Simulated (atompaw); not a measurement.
# silver PAW (atompaw): all-electron and pseudo phase curves

```
Element                 : silver
Generator               : atompaw 4.2.0.5
Type                    : PAW
Functional              : PBE
Relativity              : scalar-relativistic
Frozen core             : [Ar] 3d10
Valence charge          : 19
Reference configuration : 4s2 4p6 4d10 5s1 5p0
Partial waves           : 4s (bound): rc 1.15 bohr; 5s (bound): rc 1.60 bohr; 4p (bound): rc 1.75 bohr; 5p (bound, empty): rc 2.00 bohr; 4d (bound): rc 2.00 bohr; 4d channel at 0.35 Ry: rc 2.00 bohr
Local potential         : ultrasoft scheme with l = 3 at 0 Ry, radius 1.60 bohr
Core correction         : smooth core density matched at 1.30 bohr
Augmentation charge     : sinc compensation charge, radius 1.70 bohr; PAW radius 2.00 bohr; waves and projectors: custom polynom vanderbiltortho
```

The phase is arctan(r·u′/u) with u = r·R(r), unwrapped; energies in Ry, scanned from -9 to 5 Ry. A pole is an energy at which the radial function vanishes at the test radius. The pseudo phase is shifted by a multiple of π to meet the all-electron one at the reference energy, and phase errors are pseudo minus all-electron; the curves can meet again beyond the range given. Levels narrower than the energy grid can be missing from the lists of poles.

```json
{"channel": "s", "radius (bohr)": "2.02", "reference energy (Ry)": "-0.32", "poles, all-electron": "-6.89", "poles, pseudo": "-6.89", "unbroken range about the reference energy with phases within 0.05 rad": "the whole range", "phase error 1 Ry above the reference energy (rad)": "-0.002"}
{"channel": "p", "radius (bohr)": "2.02", "reference energy (Ry)": "-0.05", "poles, all-electron": "-4.09", "poles, pseudo": "-4.09", "unbroken range about the reference energy with phases within 0.05 rad": "below 1.7", "phase error 1 Ry above the reference energy (rad)": "-0.005"}
{"channel": "d", "radius (bohr)": "2.02", "reference energy (Ry)": "-0.55", "poles, all-electron": "0.22", "poles, pseudo": "0.22", "unbroken range about the reference energy with phases within 0.05 rad": "below 4.4", "phase error 1 Ry above the reference energy (rad)": "+0.000"}
```

Phases in the p channel:

```csv
E (Ry),all-electron,pseudo
-9.00,1.391,1.390
-8.52,1.384,1.383
-8.04,1.377,1.375
-7.56,1.368,1.366
-7.08,1.357,1.355
-6.60,1.343,1.341
-6.12,1.324,1.322
-5.64,1.294,1.292
-5.16,1.232,1.230
-4.68,0.942,0.938
-4.20,-1.485,-1.485
-3.72,-1.694,-1.695
-3.24,-1.755,-1.756
-2.76,-1.792,-1.793
-2.28,-1.825,-1.826
-1.80,-1.858,-1.859
-1.32,-1.896,-1.897
-0.84,-1.943,-1.944
-0.36,-2.005,-2.006
0.12,-2.094,-2.094
0.60,-2.229,-2.231
1.08,-2.457,-2.466
1.56,-2.854,-2.889
2.04,-3.418,-3.494
2.52,-3.897,-3.980
3.00,-4.181,-4.256
3.48,-4.346,-4.416
3.96,-4.449,-4.518
4.44,-4.520,-4.591
4.92,-4.571,-4.648
```

Cost: the atompaw run behind this took 3.3 s of wall time on one thread (processor not recorded).
